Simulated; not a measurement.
Abridged output of a molecular run:

```
Functional definition: HF
1766 factors; integrals over basis functions are off by at most 8.5e-4 eV
mean field evaluation 1: about -19769.3583 eV, gradient 4.1e1 eV
mean field evaluation 2: about -19769.5353 eV, gradient 4.1e1 eV
mean field evaluation 4: about -19773.5331 eV, gradient 4.5e0 eV
mean field evaluation 8: about -19773.6096 eV, gradient 2.4e-1 eV
mean field -19773.60991167 eV, -726.6667612196 hartree, gradient 5.3e-6 eV, S^2 0.000000; 0 other end points of the search recorded, 0 dependent functions left out
12 core orbitals not correlated: weight in the atoms' cores, before any rotation towards them, 1.000 or more for the frozen orbitals, at most 0.000 for the correlated occupied ones
reference -19773.60991167 eV, -726.6667612196 hartree; 20, 20 occupied and 237, 237 virtual orbitals, 1766 factors
second order -30.83798302 eV of doubles, -0.00000000 eV of singles
cycle   1  -30.27824955 eV  change    5.6e-1 eV  update   1.1e-1
cycle   2  -31.02230030 eV  change   -7.4e-1 eV  update   3.2e-2
cycle   3  -31.14536600 eV  change   -1.2e-1 eV  update   1.7e-2
cycle   4  -31.11631772 eV  change    2.9e-2 eV  update   4.5e-3
cycle   5  -31.11572314 eV  change    5.9e-4 eV  update   2.3e-3
cycle   6  -31.11722297 eV  change   -1.5e-3 eV  update   6.7e-4
cycle   7  -31.11667870 eV  change    5.4e-4 eV  update   2.6e-4
cycle   8  -31.11658423 eV  change    9.4e-5 eV  update   8.1e-5
cycle   9  -31.11667203 eV  change   -8.8e-5 eV  update   2.9e-5
cycle  10  -31.11668083 eV  change   -8.8e-6 eV  update   1.1e-5
perturbative correction -0.98950737 eV, -0.0363637250 hartree
Total energy: -19805.71609986 eV, -727.8466418734 hartree
```

Its atoms:

Z-matrix (Å, degrees):
```
C
B 1 1.560
H 1 1.096 2 110.1
H 1 1.092 2 112.7 3 -121.3
H 1 1.095 2 110.9 3 116.4
O 2 1.356 1 118.7 3 116.7
Si 2 2.040 1 121.1 3 -65.0
H 6 0.961 2 114.9 1 -179.9
I 7 2.462 2 105.6 1 -76.9
H 7 1.491 2 113.9 1 166.9
H 7 1.486 2 115.2 1 40.7
```

Question: Which basis set was used?
A. cc-pV(D+d)Z
B. def2-SVP
C. def2-TZVPP
D. def2-SVPD

Answer: C. It gives 269 functions.

Question: Write the keys of the input that set method, charge and spin (a neutral closed shell needs none for the last two).

Answer: 
```yaml
correlation: {method: ccsd_t}
```

Wall time of a run on this molecule (11 atoms): CCSD(T)/def2-TZVPP single point, 2.2 min. It ran on 4 threads of Intel Xeon Platinum 8559C. The host was shared with other jobs. The program was a development build.
